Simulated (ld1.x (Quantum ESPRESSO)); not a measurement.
**Scattering properties, TM potential for Cf (Z = 98)**

ld1.x (Quantum ESPRESSO) 7.5 input, shortened:

```
&input
   title='Cf', zed=98., rel=1, dft='PBE', iswitch=3,
   config='[Rn] 5f9 6d1 7s2 7p0'
 /
 &inputp
   pseudotype=2, tm=.true., lloc=1,
   nlcc=.true., new_core_ps=.true., rcore=2.00
 /
3
6S  1  0   2.00   0.00  2.15  2.15  0.0
6D  3  2   1.00   0.00  2.55  2.55  0.0
6P  2  1   6.00   0.00  2.65  2.65  0.0
 &test
   configts(1)='6s2 6p6 6d1 7s2 7p0'
 /
```

Occupied shells without a wave of their own: 7s. They enter only through the test configuration that unscreens the potential, and ld1.x also counts them in the model core charge.

The phase is arctan(r·u′/u) with u = r·R(r), unwrapped; energies in Ry, scanned from -6 to 5 Ry. A pole is an energy at which the radial function vanishes at the test radius. The pseudo phase is shifted by a multiple of π to meet the all-electron one at the reference energy, and phase errors are pseudo minus all-electron; the curves can meet again beyond the range given. Levels narrower than the energy grid can be missing from the lists of poles.

```
channel  radius (bohr)  reference energy (Ry)  poles, all-electron  poles, pseudo  unbroken range about the reference energy with phases within 0.05 rad  phase error 1 Ry above the reference energy (rad)
      s           2.88                  -4.42          -4.38, 2.35    -4.38, 0.52                                       not even at the reference energy                                             -0.004
      p           2.88                  -1.99          -1.80, 4.40    -1.79, 3.29                                                           -2.0 to -0.1                                             -0.009
      d           2.88                  -0.13                 0.90           0.89                                       not even at the reference energy                                             -0.003
```

The potential misses its own reference levels by up to 3.0 eV, so it is not fit for use. ld1.x takes every shell without a wave as core, so the model core holds the 7s electrons as well and exchange and correlation see them twice. This cancels in the reference configuration, but the file is broken for other ones, and its errors say nothing about a proper core correction.

Phases in the d channel:

```csv
E (Ry),all-electron,pseudo
-6.00,1.426,1.426
-5.48,1.419,1.419
-4.96,1.410,1.410
-4.44,1.400,1.400
-3.92,1.388,1.388
-3.40,1.373,1.373
-2.88,1.353,1.353
-2.36,1.325,1.325
-1.84,1.282,1.283
-1.32,1.206,1.207
-0.80,1.017,1.024
-0.28,0.073,0.132
0.24,-1.271,-1.258
0.76,-1.534,-1.536
1.28,-1.646,-1.653
1.80,-1.730,-1.749
2.32,-1.828,-1.877
2.84,-1.999,-2.171
3.36,-2.476,-3.294
3.88,-3.722,-4.247
4.40,-4.303,-4.490
4.92,-4.488,-4.591
```

The run behind this took 3.5 s of wall time on one thread (processor not recorded).
